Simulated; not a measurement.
trans-[Co(H2O)2(CN)4]- (C₄H₄CoN₄O₂⁻) was relaxed with PBE-D4 (def2-SVP) in these states: charge -1 quintet, charge -1 singlet, charge -1 triplet, neutral doublet. The geometries follow in no particular order.

A:

```tsv
atom	x (Å)	y (Å)	z (Å)
Co1	-0.001	-0.009	0.005
O2	-0.068	-0.018	-2.204
H3	-0.098	-1.003	-2.250
H4	0.896	0.177	-2.280
O5	0.064	0.022	2.209
H6	-0.901	-0.163	2.293
H7	0.105	1.007	2.241
C8	-0.133	2.060	0.284
N9	-0.145	3.116	0.820
C10	0.139	-2.069	-0.289
N11	0.152	-3.127	-0.822
C12	2.048	0.182	-0.363
N13	3.071	0.318	-0.943
C14	-2.049	-0.181	0.365
N15	-3.080	-0.312	0.934
```

B:

```xyz
15

Co    0.003   -0.003   -0.001
O    -2.152   -0.048   -0.835
H    -1.996   -0.960   -1.167
H    -1.861    0.507   -1.593
O     2.156    0.054    0.842
H     1.860   -0.499    1.599
H     1.995    0.968    1.167
C    -0.124    1.706    0.877
N    -0.056    2.732    1.458
C     0.118   -1.712   -0.882
N     0.034   -2.735   -1.466
C     0.362    0.927   -1.648
N     0.428    1.480   -2.690
C    -0.353   -0.933    1.648
N    -0.414   -1.484    2.691
```

C:

Cartesian coordinates in Å:
```
Co 0.020 0.053 -0.089
O -1.013 1.595 0.569
H -1.134 1.416 1.531
H -1.912 1.522 0.177
O 1.063 -1.462 -0.801
H 1.980 -1.350 -0.463
H 1.119 -1.310 -1.773
C -0.087 0.708 -1.853
N -0.075 1.049 -2.987
C -0.003 -0.666 1.699
N -0.078 -0.998 2.827
C -1.569 -0.972 -0.136
N -2.621 -1.501 -0.227
C 1.621 0.754 0.605
N 2.687 1.161 0.918
```

D:

Cartesian coordinates in Å:
```
Co 0.000 0.000 0.000
O -1.406 -1.415 0.198
H -1.168 -1.667 1.123
H -0.942 -2.097 -0.347
O 1.404 1.417 -0.199
H 0.937 2.099 0.344
H 1.165 1.666 -1.125
C -0.623 0.604 -1.700
N -0.824 1.115 -2.745
C 0.623 -0.606 1.700
N 0.825 -1.120 2.744
C 1.022 -1.358 -0.868
N 1.469 -2.326 -1.377
C -1.020 1.359 0.870
N -1.461 2.328 1.381
```

Problem. Judge from the bond lengths which geometry belongs to which state (an estimate).

Solution. A is the charge -1 quintet (Co1–O2 2.209 Å, Co1–O5 2.205 Å, Co1–C8 2.091 Å); B is the charge -1 triplet (Co1–O2 2.311 Å, Co1–O5 2.313 Å, Co1–C8 1.926 Å); C is the neutral doublet (Co1–O2 1.969 Å, Co1–O5 1.972 Å, Co1–C8 1.885 Å); D is the charge -1 singlet (Co1–O2 2.004 Å, Co1–O5 2.005 Å, Co1–C8 1.908 Å).

The restricted singlet is unstable towards broken spin symmetry in Hartree–Fock (as tested in another run); at PBE-D4/def2-SVP this wasn't settled. At PBE0-D4/def2-TZVPD a singlet lies 1.93 eV below the charge -1 quintet. At PBE-D4/def2-TZVPD a singlet lies 0.56 eV below the charge -1 triplet. The name describes the singlet; other states may take another shape.

Timing: 4 timed runs behind this (PBE-D4/def2-SVP relaxation; inputs of 15 atoms) needed 30 s to 1.9 min of wall time each, on 4 threads of AMD EPYC 7R43. Launch command: `dft run in.yaml --threads 4 --pin off --events-out ev --progress --plain --max-ram 9574MiB`. The hosts were shared, so the times are rough. The program was a development build.
